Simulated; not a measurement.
Reactions of CH₆F₂Si₂ (`C[SiH2][SiH](F)F`).

Program: an electronic-structure code. Geometries: PBE0-D4/def2-TZVP. ΔE: electronic, gas phase. CBS: MP2 limit from def2 TZ/QZ plus the TZ coupled-cluster correction, frozen cores. This one scheme is used for every species. Functionals use def2-TZVPP. B3LYP here is the variant with VWN-RPA as its local correlation; programs differ in this. Open shells (•) are unrestricted, without spin–orbit coupling. Elements past krypton have def2 core potentials. For Te outer-core shells are correlated without core-valence functions, which leaves a few kJ/mol of doubt a bond. Each species was taken in one conformer, which may not be the lowest.

| reaction | HF/CBS(def2) (kJ/mol) | ωB97X-V (kJ/mol) | B3LYP-D4 (kJ/mol) | ωB97M-V (kJ/mol) | CCSD(T)/CBS(def2) (kJ/mol) |
| --- | --- | --- | --- | --- | --- |
| `C[SiH2][SiH](F)F` + `O[SiH]([SiH3])Cl` → `CO[SiH]([SiH3])Cl` + `F[SiH](F)[SiH3]` | 78 | 87 | 86 | 92 | 93 |
| `C[SiH2][SiH](F)F` + H₂ → `C[SiH2][SiH2]F` + H–F | 130 | 130 | 132 | 132 | 128 |
| `C[SiH2][SiH](F)F` + `C=CS` → `C=CS[SiH2]C` + `F[SiH2]F` | -77 | -66 | -66 | -72 | -73 |
| `C[SiH2][SiH](F)F` → `F[SiH2]C(F)[SiH3]` | 266 | 259 | 260 | 258 | 269 |
| `C[SiH2][SiH](F)F` → `F[SiH2]F` + `C[SiH]` | 198 | 237 | 222 | 217 | 222 |
| `C[SiH2][SiH](F)F` → `[CH2]` (triplet) + `F[SiH](F)[SiH3]` | 325 | 486 | 469 | 480 | 476 |
| `C[SiH2][SiH](F)F` + `[SiH3][TeH]` → `C[SiH2][Te][SiH3]` + `F[SiH2]F` | -80 | -73 | -74 | -79 | -84 |
| `C[SiH2][SiH](F)F` + `O[SiH2]O` → `O[SiH2]O[SiH](F)F` + `C[SiH3]` | -185 | -147 | -150 | -154 | -154 |
| `C[SiH2][SiH](F)F` → `[CH3]`• + `F[SiH](F)[SiH2]`• | 264 | 384 | 361 | 382 | 378 |
| `C[SiH2][SiH](F)F` + CH₄ → `C[SiH2][SiH](C)F` + H–F | 173 | 151 | 153 | 150 | 146 |

Largest T1 diagnostic: 0.014, for `F[SiH](F)[SiH2]`•.

Wall times of runs on species here (2 to 14 atoms): PBE0-D4/def2-TZVPP single point (22 runs), 0.05 to 6 s each; B97M-V/def2-TZVPP single point (20 runs), 0.15 to 18 s each; PBE0-D4/def2-TZVP relaxation (22 runs), 0.15 to 96 s each; PBE0-D4/def2-TZVP vibrational analysis (20 runs), 0.15 s to 3.3 min each. They ran on 2 to 4 threads of various AMD EPYC, Arm Neoverse and Intel Xeon processors (where recorded). Some hosts were shared, so the times are rough. The program was a development build.
